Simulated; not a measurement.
Al(NH3)Me3 (C3H12AlN), 17 atoms. Hardware: 4 threads of Arm Neoverse N1 on a shared host.

Correlated methods freeze 9 core orbitals.

(1) How many basis functions does each of these runs have, and roughly what does it cost? r2SCAN0-D4/def2-TZVP, charge 0 singlet, energy, from earlier orbitals; PBE-D4/def2-TZVP, charge 0 singlet, energy and forces, from earlier orbitals; PBE-D4/def2-SVP, charge 0 singlet, energy, from earlier orbitals; ωB97M-V/def2-TZVP, charge 0 singlet, energy, from earlier orbitals; PBE0-D4/def2-SVP, charge 0 singlet, energy, from earlier orbitals; PBE0-D4/def2-TZVP, charge 0 singlet, energy, from earlier orbitals; PBE-D4/def2-SVP, charge 0 singlet, relaxation, 6 steps; LDA (SPW92)/def2-TZVP, charge 0 singlet, energy, from earlier orbitals; r2SCAN-D4/def2-TZVP, charge 0 singlet, energy, from earlier orbitals; MP2/def2-TZVP, charge 0 singlet, energy, from earlier orbitals; CCSD(T)/def2-SVP, charge 0 singlet, energy, from earlier orbitals.

Answers

(1) Other jobs shared the machine, so times can vary by a factor of up to 3. A dash marks memory too small to be measured apart from the calling script's.

| run | functions | fitting or Cholesky vectors | wall time | peak host memory (GiB) |
| --- | --- | --- | --- | --- |
| PBE-D4/def2-SVP, charge 0 singlet, energy, from earlier orbitals | 134 | 1535 | 2.1 s | – |
| LDA (SPW92)/def2-TZVP, charge 0 singlet, energy, from earlier orbitals | 233 | 1482 | 2.3 s | – |
| PBE0-D4/def2-SVP, charge 0 singlet, energy, from earlier orbitals | 134 | 1568 | 2.6 s | – |
| PBE-D4/def2-TZVP, charge 0 singlet, energy and forces, from earlier orbitals | 233 | 1482 | 4.5 s | – |
| MP2/def2-TZVP, charge 0 singlet, energy, from earlier orbitals | 233 | 1611 | 4.6 s | 0.55 |
| PBE0-D4/def2-TZVP, charge 0 singlet, energy, from earlier orbitals | 233 | 1502 | 6.5 s | 0.59 |
| r2SCAN-D4/def2-TZVP, charge 0 singlet, energy, from earlier orbitals | 233 | 1482 | 7.5 s | – |
| r2SCAN0-D4/def2-TZVP, charge 0 singlet, energy, from earlier orbitals | 233 | 1502 | 9 s | 0.63 |
| PBE-D4/def2-SVP, charge 0 singlet, relaxation, 6 steps | 134 | 1535 | 12 s | – |
| ωB97M-V/def2-TZVP, charge 0 singlet, energy, from earlier orbitals | 233 | 1482 | 16 s | 0.78 |
| CCSD(T)/def2-SVP, charge 0 singlet, energy, from earlier orbitals | 134 | 1372 | 23 s | 0.92 |
